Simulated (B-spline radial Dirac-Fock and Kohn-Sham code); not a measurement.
Calculated with a radial B-spline solver, using Dirac-Fock orbitals of the configuration average with a finite nucleus.

Q: This computed X-ray form factor belongs to an atom or ion in its tabulated ground configuration. Which?

```tsv
sin θ/λ (Å⁻¹)	f₀
0.1	7.999
0.15	7.998
0.2	7.996
0.35	7.988
0.7	7.951
0.9	7.919
2	7.613
3	7.170
3.5	6.902
```

A: Bh⁹⁹⁺, with 8 electrons in [He] 2s2 2p4. f₀ tends to the number of electrons as s goes to zero, which the first rows give only roughly, and the rate of fall reflects the nuclear charge, 107.

Q: This computed X-ray form factor belongs to an atom or ion in its tabulated ground configuration. Which?

| sin θ/λ (Å⁻¹) | f₀ |
| --- | --- |
| 0.05 | 22.951 |
| 0.2 | 22.242 |
| 0.25 | 21.832 |
| 0.35 | 20.792 |
| 0.45 | 19.521 |
| 0.6 | 17.354 |
| 1.6 | 7.050 |
| 2 | 5.793 |
| 4 | 2.480 |

A: Nb¹⁸⁺, with 23 electrons in [Ar] 3d5. f₀ tends to the number of electrons as s goes to zero, which the first rows give only roughly, and the rate of fall reflects the nuclear charge, 41.
